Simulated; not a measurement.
Question: These are the eigenvalues of the occupied orbitals of an atom or ion with whole-number occupations (eV). Calculated with a radial shooting solver on a logarithmic mesh with Libxc functionals: non-relativistic Kohn-Sham, PBE, spin-polarised, spherical densities, point nucleus.

1s up: -116910.1
1s down: -116910.0
2s up: -24320.28
2s down: -24313.51
2p up: -23744.51
2p down: -23739.58
3s up: -9359.624
3s down: -9354.170
3p up: -9094.423
3p down: -9088.425
3d up: -8619.613
3d down: -8611.595

Which element is it, and in what charge state? The configuration may be excited. Open shells, if any, are filled with parallel spins first.

Answer: Z = 97, berkelium, charge +70: Bk70+ in [Ar] 3d9. The list shows which subshells hold electrons but not how many an open one holds; the 1s level, -4296.4 hartree, gives Z - s = 92.7 by -(Z - s)^2/2, which with screening narrows Z to a few neighbours, and the depths of the outer levels then fix element, charge and occupations together.

Cost: the run behind this needed 0.1 s of wall time on one thread (processor not recorded).
